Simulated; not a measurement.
The numbers below are computed, except where a source is named.
Q: Valence configurations of Cf+ (all share [Rn]). Code: a radial shooting solver on a logarithmic mesh with Libxc functionals. Model: Dirac Kohn-Sham, PBEsol, spin-unpolarised, spherical densities, finite nucleus; open shells are shared between the two j in proportion to 2j + 1; Fermi nuclear charge, rms radius 5.84 fm (estimated from 0.836 A^(1/3) + 0.57 fm). Order these by energy: 5f11; 5f7 7s2 7p2; 5f8 7s1 7p2; 5f9 7p2; 5f9 7s2; 5f9 6d1 7s1; 5f10 6d0.5 7s0.5; 5f9 7s1 7p1; 5f10 7s1; 5f10 6d1.

A: From the lowest, in eV above it: 5f10 7s1 0.000; 5f11 0.412; 5f10 6d0.5 7s0.5 1.433; 5f10 6d1 2.895; 5f9 7s2 3.175; 5f9 6d1 7s1 5.470; 5f9 7s1 7p1 8.025; 5f9 7p2 12.990; 5f8 7s1 7p2 21.829; 5f7 7s2 7p2 35.499. NIST lists [Rn] 5f10 7s1 as the ground configuration; this level of theory agrees among the configurations tried. The energies are those of spherical spin-averaged densities, not of single terms.

Cost: 10 timed runs behind this needed 0.26 to 0.29 s of wall time each (median 0.28 s), on one thread (processor not recorded).
